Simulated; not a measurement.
H₃AlO₃, triplet, at a GFN2-xTB geometry (such geometries of metal compounds can be far from the true shape) (a higher spin typed on purpose: for a closed-shell molecule this is an excited state).

The input:
Input:
```yaml
crystal:
  periodic: [false, false, false]
  atoms:
    - {symbol: Al, position_ang: [-0.22841955, 0.05198431, -0.19812719]}
    - {symbol: O, position_ang: [-1.15594784, -1.40873912, 0.09104506]}
    - {symbol: H, position_ang: [-1.46483008, -2.25130268, 0.42031577]}
    - {symbol: O, position_ang: [0.31746567, 1.59956304, -0.81833010]}
    - {symbol: H, position_ang: [0.81311131, 2.39962251, -0.98560544]}
    - {symbol: O, position_ang: [1.06867076, -0.24321083, 0.92694667]}
    - {symbol: H, position_ang: [1.77966422, -0.40502054, 1.54365019]}
basis:
  gaussian:
    orbitals: 6-31+G_.json
hamiltonian:
  xc: pbe0
magnetization: {spin_polarized: true, initial_magnetization: 2}
```
The basis file holds 6-31+G* in the JSON format of the Basis Set Exchange.

Task: Estimate the total energy that PBE0/6-31+G* run with an electronic-structure code returns for this input.

Result: -469.483164 Ha

Task: Give the <S^2> at the level PBE0/6-31+G*.

Result: 2.010

Task: Estimate the number of basis functions that PBE0/6-31+G* returns for this input.

Result: 86
